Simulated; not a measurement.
Vertical ionisation energy (eV) of eight silicon and germanium compounds: PBE beside PBE0, computed with an electronic-structure code for isolated molecules in the bases named; differences from unrounded values. The eight are the first of their class met in an unordered collection, after screening for sound electronic states; none was chosen by its value. Functionals give these values as differences of separate SCF runs (ΔSCF), EOM-CCSD as a root; each molecule has one DFT geometry for both levels.

| molecule | basis | PBE0 |
|---|---|---|
| Si(Cl)2(H)(NHMe) (CH5Cl2NSi), SMILES CN[SiH](Cl)Cl | def2-SVPD | 9.58 |
| C2H9N3Si, SMILES C/C=N/[SiH](N)N | def2-SVPD | 8.58 |
| [(Z)-prop-1-enyl]silane (C3H8Si), SMILES C/C=C\[SiH3] | def2-SVPD | 9.50 |
| ClF₃H₂Si₂, SMILES F[Si](F)(F)[SiH2]Cl | def2-SVPD | 11.30 |
| C3H12Si3, SMILES C=CC([SiH3])([SiH3])[SiH3] | def2-SVPD | 9.04 |
| F3HSeSi, SMILES [SeH][Si](F)(F)F | def2-SVPD | 10.54 |
| CH₁₀O₂Si₃, SMILES [SiH3][Si](CO)([SiH3])O | def2-SVPD | 9.17 |
| CH₁₂N₂Si₃, SMILES N[SiH2]C(N)([SiH3])[SiH3] | def2-SVPD | 8.38 |

Problem. Estimate the PBE values and say how PBE differs from PBE0 over the set. (An estimate is asked for; the answer gives what the named calculation found.)

Solution. 
```tsv
molecule	PBE	difference
Si(Cl)2(H)(NHMe) (CH5Cl2NSi), SMILES CN[SiH](Cl)Cl	9.32	-0.26
C2H9N3Si, SMILES C/C=N/[SiH](N)N	8.19	-0.39
[(Z)-prop-1-enyl]silane (C3H8Si), SMILES C/C=C\[SiH3]	9.39	-0.11
ClF₃H₂Si₂, SMILES F[Si](F)(F)[SiH2]Cl	10.84	-0.46
C3H12Si3, SMILES C=CC([SiH3])([SiH3])[SiH3]	8.92	-0.12
F3HSeSi, SMILES [SeH][Si](F)(F)F	10.41	-0.13
CH₁₀O₂Si₃, SMILES [SiH3][Si](CO)([SiH3])O	8.75	-0.43
CH₁₂N₂Si₃, SMILES N[SiH2]C(N)([SiH3])[SiH3]	8.04	-0.34
```
PBE lies below PBE0 in 8 and above it in 0 of the eight; the mean signed difference is -0.28 and the largest -0.46 eV.
